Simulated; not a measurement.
Results of a calculation; reference values are marked as such.
Polarisability of the caesium ion Cs+, [Xe], at imaginary frequency. Level of theory: non-relativistic Kohn-Sham, exchange-only LDA, spin-polarised, spherical densities, point nucleus; relativity is left out, which matters for an element this heavy (a radial shooting solver on a logarithmic mesh with Libxc functionals). Response by self-consistent Sternheimer equations with the Hartree and adiabatic exchange-only LDA kernel.

w (hartree),alpha1(iw) (bohr^3),alpha2(iw) (bohr^5)
0.00266,17.05,103.3
0.0143,17.04,103.3
0.0360,17.00,103.1
0.0697,16.84,102.4
0.118,16.47,100.7
0.186,15.69,97.03
0.280,14.29,90.23
0.413,12.11,79.07
0.605,9.295,63.38
0.892,6.342,45.00
1.35,3.836,27.48
2.12,2.075,14.04
3.59,0.9869,5.787
6.94,0.3641,1.780
17.5,0.07998,0.3148

Static values: alpha1 = 17.05 bohr^3 (2.527 angstrom^3; uncoupled 29.23), alpha2 = 103.3 bohr^5, alpha3 = 1207 bohr^7. C6 = 150.0, C8 = 4836, triple-dipole C9 = 1844 atomic units. One-pole (London) frequency 4 C6 / (3 alpha1^2) = 0.688 hartree, against 0.641 for minus the highest occupied eigenvalue. The dipole shielding factor is 0.982, as the force sum rule N/Z = 0.982 demands.

The run behind this took 0.99 s of wall time on one thread (processor not recorded).
